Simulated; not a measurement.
All-electron atom: Og+ in [Rn] 5f14 6d(up 5, down 4) 7s2 7p6 (not the ground configuration).

Calculated with a radial shooting solver on a logarithmic mesh with Libxc functionals: scalar-relativistic Kohn-Sham, LDA (Slater exchange, Perdew-Wang correlation), spin-polarised, spherical densities, point nucleus.

Energy parts (eV):
total: -1482032.61
kinetic: 2151985.08
electron-nucleus: -4125325.38
Hartree: 511280.16
exchange-correlation: -19972.46

Orbitals (lengths in bohr, moments of r in powers of bohr):
[
 {"orbital": "1s up", "occ.": "1", "eigenvalue (eV)": "-225897.5", "<r^4>": "4.160e-08"},
 {"orbital": "1s down", "occ.": "1", "eigenvalue (eV)": "-225897.5", "<r^4>": "4.160e-08"},
 {"orbital": "2s up", "occ.": "1", "eigenvalue (eV)": "-47394.72", "<r^4>": "4.855e-06"},
 {"orbital": "2s down", "occ.": "1", "eigenvalue (eV)": "-47394.65", "<r^4>": "4.855e-06"},
 {"orbital": "2p up", "occ.": "3", "eigenvalue (eV)": "-33528.30", "<r^4>": "7.060e-06"},
 {"orbital": "2p down", "occ.": "3", "eigenvalue (eV)": "-33528.23", "<r^4>": "7.060e-06"},
 {"orbital": "3s up", "occ.": "1", "eigenvalue (eV)": "-12873.02", "<r^4>": "0.0001776"},
 {"orbital": "3s down", "occ.": "1", "eigenvalue (eV)": "-12872.98", "<r^4>": "0.0001776"},
 {"orbital": "3p up", "occ.": "3", "eigenvalue (eV)": "-9214.718", "<r^4>": "0.0003038"},
 {"orbital": "3p down", "occ.": "3", "eigenvalue (eV)": "-9214.679", "<r^4>": "0.0003038"},
 {"orbital": "3d up", "occ.": "5", "eigenvalue (eV)": "-7350.317", "<r^4>": "0.0002507"},
 {"orbital": "3d down", "occ.": "5", "eigenvalue (eV)": "-7350.263", "<r^4>": "0.0002507"},
 {"orbital": "4s up", "occ.": "1", "eigenvalue (eV)": "-3801.270", "<r^4>": "0.003309"},
 {"orbital": "4s down", "occ.": "1", "eigenvalue (eV)": "-3801.207", "<r^4>": "0.003309"},
 {"orbital": "4p up", "occ.": "3", "eigenvalue (eV)": "-2625.879", "<r^4>": "0.006041"},
 {"orbital": "4p down", "occ.": "3", "eigenvalue (eV)": "-2625.821", "<r^4>": "0.006041"},
 {"orbital": "4d up", "occ.": "5", "eigenvalue (eV)": "-1919.027", "<r^4>": "0.007389"},
 {"orbital": "4d down", "occ.": "5", "eigenvalue (eV)": "-1918.961", "<r^4>": "0.007389"},
 {"orbital": "4f up", "occ.": "7", "eigenvalue (eV)": "-1292.577", "<r^4>": "0.006485"},
 {"orbital": "4f down", "occ.": "7", "eigenvalue (eV)": "-1292.514", "<r^4>": "0.006485"},
 {"orbital": "5s up", "occ.": "1", "eigenvalue (eV)": "-1064.713", "<r^4>": "0.04576"},
 {"orbital": "5s down", "occ.": "1", "eigenvalue (eV)": "-1064.594", "<r^4>": "0.04576"},
 {"orbital": "5p up", "occ.": "3", "eigenvalue (eV)": "-668.2087", "<r^4>": "0.09195"},
 {"orbital": "5p down", "occ.": "3", "eigenvalue (eV)": "-668.0919", "<r^4>": "0.09193"},
 {"orbital": "5d up", "occ.": "5", "eigenvalue (eV)": "-404.8899", "<r^4>": "0.1520"},
 {"orbital": "5d down", "occ.": "5", "eigenvalue (eV)": "-404.7615", "<r^4>": "0.1519"},
 {"orbital": "6s up", "occ.": "1", "eigenvalue (eV)": "-240.7365", "<r^4>": "0.6784"},
 {"orbital": "6s down", "occ.": "1", "eigenvalue (eV)": "-240.3803", "<r^4>": "0.6767"},
 {"orbital": "5f up", "occ.": "7", "eigenvalue (eV)": "-168.4756", "<r^4>": "0.2935"},
 {"orbital": "5f down", "occ.": "7", "eigenvalue (eV)": "-168.2921", "<r^4>": "0.2926"},
 {"orbital": "6p up", "occ.": "3", "eigenvalue (eV)": "-125.4655", "<r^4>": "1.722"},
 {"orbital": "6p down", "occ.": "3", "eigenvalue (eV)": "-124.8849", "<r^4>": "1.720"},
 {"orbital": "6d up", "occ.": "5", "eigenvalue (eV)": "-48.7069", "<r^4>": "5.145"},
 {"orbital": "6d down", "occ.": "4", "eigenvalue (eV)": "-48.0817", "<r^4>": "5.192"},
 {"orbital": "7s up", "occ.": "1", "eigenvalue (eV)": "-39.8488", "<r^4>": "15.71"},
 {"orbital": "7s down", "occ.": "1", "eigenvalue (eV)": "-39.4325", "<r^4>": "15.94"},
 {"orbital": "7p up", "occ.": "3", "eigenvalue (eV)": "-16.0837", "<r^4>": "71.20"},
 {"orbital": "7p down", "occ.": "3", "eigenvalue (eV)": "-15.9358", "<r^4>": "72.59"}
]

The highest occupied level is 7p down at -15.936 eV. Spin moment in Bohr magnetons: 1.

Run time: the run behind this took 0.43 s of wall time on one thread (processor not recorded).
